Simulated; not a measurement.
Input (LC-wPBE/def2-TZVPD):

Input:
```yaml
crystal:
  periodic: [false, false, false]
  atoms:
    - {symbol: Mg, position_ang: [0.00000000, 0.00000000, 0.00000000]}
    - {symbol: Br, position_ang: [0.00000000, 0.00000000, 2.39403072]}
    - {symbol: Br, position_ang: [-0.00000000, -0.00000000, -2.39403072]}
basis:
  gaussian:
    orbitals: def2-TZVPD
hamiltonian:
  xc: {name: LC-wPBE}
total_charge: 1
magnetization: {spin_polarized: true, initial_magnetization: 1}
output: {forces: true}
```

Output:

```
Functional definition: LC-wPBE
integrals: 0.11 GiB planned
1148 factors; their error is unknown
integrals: 0.14 GiB planned
359 factors; integrals over basis functions are off by at most 3.7e-5 eV
mean field: 1.01 GiB planned
mean field evaluation 1: about -145507.4796 eV, gradient 1.4e1 eV
mean field evaluation 2: about -145508.5202 eV, gradient 9.3e0 eV
mean field evaluation 4: about -145508.7914 eV, gradient 4.4e-1 eV
mean field evaluation 8: about -145508.7966 eV, gradient 4.8e-2 eV
mean field evaluation 16: about -145508.7809 eV, gradient 2.1e-4 eV
mean field evaluation 32: about -145507.4796 eV, gradient 1.4e1 eV
mean field -145508.92521975 eV, -5347.3543723338 hartree, gradient 4.3e-5 eV, S^2 0.753657; 7 other end points of the search recorded, 0 dependent functions left out
the calculation of the forces begins
reference -145508.92521977 eV, -5347.3543723347 hartree; 41, 40 occupied and 108, 109 virtual orbitals, 1148 factors
WARN: the results are in doubt because the forces break the atoms' symmetry
Total energy: -145508.92521977 eV, -5347.3543723347 hartree
Atom 0 at     0.000000     0.000000     0.000000 Å, force    -0.000000     0.000000    -2.865303 eV/Å
Atom 1 at     0.000000     0.000000     2.394031 Å, force    -0.000000     0.000000     1.309030 eV/Å
Atom 2 at    -0.000000    -0.000000    -2.394031 Å, force     0.000000    -0.000000     1.556273 eV/Å
Dipole moment:     0.000000    -0.000000     1.715199 e Å
In doubt: the forces break the atoms' symmetry
```

The program attaches cautions to this result: asymmetric forces.
